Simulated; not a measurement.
The first iterations of a band of C2H6Cl2Ga (11 atoms, charge 0, multiplicity 2).

Computed with UKS PBE/def2-SVP.

```yaml
movable_images: 3
climbing_image: yes
spring: 5.0 eV/Å²
optimiser: quadratic models (default)
start_path: through a guess of the saddle point
force_threshold: 0.03 eV/Å
iteration_limit: 60
end_points: relaxed
```

Initial state:

```xyz
11
Properties=species:S:1:pos:R:3
Ga 0.207 0.146 0.449
H 0.374 1.701 0.277
Cl 1.537 -1.218 -0.627
C -1.721 -0.158 -0.822
H -1.826 -1.230 -0.579
H -2.341 0.515 -0.202
C -1.442 0.227 -2.234
H -2.373 0.077 -2.837
H -1.167 1.295 -2.341
H -0.654 -0.401 -2.693
Cl -0.515 -0.675 2.340
```

Final state:

```xyz
11
Properties=species:S:1:pos:R:3
Ga 0.206 0.626 -0.136
H 0.314 0.374 2.350
Cl 1.886 -0.446 -1.101
C -1.632 0.280 -0.971
H -2.000 -0.576 -0.365
H -2.265 1.158 -0.730
C -1.563 -0.030 -2.462
H -2.567 -0.303 -2.854
H -1.211 0.840 -3.054
H -0.879 -0.874 -2.680
Cl -0.210 -0.771 2.734
```

| iteration | highest image above the first end (eV) | largest band force component (eV/Å) |
| --- | --- | --- |
| 1 | 3.838 | 11.734 |
| 2 | 1.805 | 5.197 |
| 3 | 1.157 | 2.565 |
| 4 | 1.125 | 1.073 |

**Question.** Does the band converge within its limit, and where does its top end?

**Answer.** The run converged. It ended after 14 iterations with the highest image 0.773 eV above the first end. Another band between the same ends (7 images) ends at a top of the same energy, where a vibrational analysis finds 1 clearly imaginary mode. So few images can step over the top or miss a turn of the path.

Run time: 100 s on 4 threads of Arm Neoverse V2 (shared host), peak memory 0.26 GiB.
